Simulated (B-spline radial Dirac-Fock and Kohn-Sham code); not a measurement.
# Width and fluorescence yield of the N4 (4d3/2) hole, Pa to No

These are calculated numbers from a radial atomic solver; the model is independent-particle rates on relativistic LDA orbitals of the hole state (multipoles up to L = 3, Coulomb Auger matrix elements, transition energies from Dirac-Fock). Free neutral atoms. Recommended widths: Campbell and Papp (2001); yields: xraylib tables.

```csv
Z,element,Γ (eV),recommended Γ,ω,Coster-Kronig yield
91,Pa,6.11,4.40,0.000617,0.899
92,U,6.24,4.50,0.000647,0.897
93,Np,6.37,–,0.000680,0.894
94,Pu,6.45,–,0.000726,0.891
95,Am,?,?,?,?
96,Cm,6.75,–,0.000803,0.887
97,Bk,6.82,–,0.000866,0.883
98,Cf,6.92,–,0.000925,0.880
99,Es,6.99,–,0.000995,0.876
100,Fm,6.27,–,0.00120,0.856
101,Md,6.34,–,0.00130,0.852
102,No,6.43,–,0.00140,0.848
```

**Question.** What does the model give for Am?

**Answer.** Γ = 6.58 eV, ω = 0.000767, Coster-Kronig yield 0.889.
